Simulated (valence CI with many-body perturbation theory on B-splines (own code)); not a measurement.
Values are calculated unless marked as measured or tabulated.
## Run record, No⁸⁷⁺

The program does CI of the valence electrons with many-body perturbation theory for a frozen closed Dirac-Fock core.

Command, and the settings that its task file holds:

```sh
python run_cv.py task.json out
```

```
atom No  Z=102  mass_number=259  rms_radius_fm=5.8989
core [Ne]
valence 3s2 3p3
avg = 1
basis = S
breit = 1
cap = 3000
capref = 1200
cscale = 1
de = 0.0
dress = 0
eps = 2e-08
extrap = 1
h = 0.27
hh = 1
l2 = 3
lcore = 6
maxit = 60
n2 = 5
natural = 1
nlev = 20
nno = [3, 3, 3, 2, 1]
nroot = 26
ns = 3
nsp = [3, 3, 2, 1, 0]
pt2 = 0
qed = 1
rpa = 1
s1 = 1
s2 = 1
s3 = 1
screen = 1
tol = 2e-05
whole = 1
```

Log. The first blocks belong to the next ion, which gives the ionisation energy. Fields: 2J, parity (1 odd), roots, reference size, generating configurations, candidates as configurations/state functions, variational space P, stored matrix elements, Davidson steps; e2 is the range of second-order energies in hartree. The first line gives the box (bohr), its intervals, the orbitals and the steps of their self-consistent field. Window is the range of levels sought, series limit the energy at which the first omitted orbital would enter, core excitation an estimate of the first excitation out of the core, left out the lowest levels not solved, and shifts from estimates the range by which levels moved from their first estimate, all in cm⁻¹.

```
rmax 1.0 intervals 52 orbitals 36 references ['3s2 3p3', '3s2 3p2 3d', '3s 3p4', '3s2 3p 3d2', '3s 3p3 3d'] scf 3 t 1.0
2J=0 par=0 roots 2 ref 24 generators 6 cand 2710/4112 P 234/300 nnz 0 it 0
2J=0 par=0 roots 2 ref 24 generators 7 cand 2946/4806 P 1026/1500 nnz 0 it 5
reference levels 559, estimated 68, window 19676088 1/cm; series limit 68298030, core excitation 125904658
2J=3 par=1 roots 6 ref 66 generators 7 cand 6303/49039 P 219/599 nnz 0 it 0
2J=3 par=1 roots 6 ref 66 generators 14 cand 7740/66411 P 785/3000 nnz 1e+06 it 6
2J=3 par=0 roots 7 ref 71 generators 7 cand 6053/47028 P 222/600 nnz 0 it 0
2J=3 par=0 roots 7 ref 71 generators 14 cand 7455/67245 P 784/2995 nnz 1e+06 it 6
2J=5 par=0 roots 7 ref 74 generators 6 cand 5795/51577 P 203/596 nnz 0 it 0
2J=5 par=0 roots 7 ref 74 generators 12 cand 7509/79924 P 745/3000 nnz 1.1e+06 it 10
2J=5 par=1 roots 5 ref 65 generators 6 cand 6309/57673 P 188/598 nnz 0 it 0
2J=5 par=1 roots 5 ref 65 generators 9 cand 6990/74281 P 692/2992 nnz 1.1e+06 it 8
2J=1 par=1 roots 5 ref 41 generators 6 cand 5940/28336 P 269/595 nnz 0 it 0
2J=1 par=1 roots 5 ref 41 generators 13 cand 7263/37988 P 992/3000 nnz 9.1e+05 it 7
2J=1 par=0 roots 5 ref 44 generators 6 cand 5960/28343 P 279/599 nnz 0 it 0
2J=1 par=0 roots 5 ref 44 generators 10 cand 6783/36920 P 992/2994 nnz 9.1e+05 it 6
2J=7 par=0 roots 4 ref 54 generators 5 cand 5080/58102 P 182/595 nnz 0 it 0
2J=7 par=0 roots 4 ref 54 generators 8 cand 6496/73827 P 654/3000 nnz 1.2e+06 it 5
2J=7 par=1 roots 2 ref 51 generators 4 cand 4788/47884 P 191/599 nnz 0 it 0
2J=7 par=1 roots 2 ref 51 generators 6 cand 5693/57537 P 653/2994 nnz 1.2e+06 it 5
2J=9 par=0 roots 2 ref 34 generators 3 cand 3651/32255 P 237/599 nnz 0 it 0
2J=9 par=0 roots 2 ref 34 generators 4 cand 4266/46756 P 742/2973 nnz 1.1e+06 it 5
left out: unestimated 28588516, estimated 22204051, shifts from estimates -12033 to 7776
```

What became of the run, and why?

It gave no result: the setting left no core shell for the response of the core. The program said: "need at least one array to concatenate".

Timing: the calculation behind this lasted 7.2 s of wall time on one thread of Arm Neoverse N1. The host was shared with other jobs, which can slow a run.
